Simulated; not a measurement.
Reaction (cleavage of the Si–P bond): `P[SiH2]CCl` + H₂Se → `ClC[SiH2][SeH]` + PH₃

Gas-phase electronic energies from the program, PBE0-D4/def2-TZVP geometries. CCSD(T)/CBS adds triple-zeta CCSD(T) − MP2 to the extrapolated MP2 energy (def2 sets, frozen cores). This one scheme is used for every species. For Se outer-core shells are correlated without core-valence functions, which leaves a few kJ/mol of doubt a bond. Scalar relativity is left out up to krypton. One conformer a species, not always the lowest.

| species | CCSD(T)/CBS(def2) energy (Eh) |
| --- | --- |
| `P[SiH2]CCl` | -1131.45718 |
| H₂Se | -2401.89790 |
| `ClC[SiH2][SeH]` | -3190.64959 |
| PH₃ | -342.72256 |

Q: Work out ΔE.

A: ΔE = (-3190.64959) + (-342.72256) − (-1131.45718) − (-2401.89790) = -0.01707 Eh = -44.8 kJ/mol.

Largest T1 diagnostic among the species: 0.013.

In def2-TZVPP, CCSD(T) changes the Hartree–Fock value by +9.5 kJ/mol (the triples alone add +1.3 kJ/mol) and MP2 changes it by +5.8 kJ/mol.

Wall times of runs on species here (3 to 10 atoms): PBE0-D4/def2-TZVPP single point (4 runs), 0.56 to 5 s each; CCSD(T)/def2-TZVPP single point (4 runs), 1 s to 7 min each. They ran on 2 to 4 threads of AMD EPYC 7R13 or Arm Neoverse V1 (where recorded). Some hosts were shared with other jobs. The program was a development build.
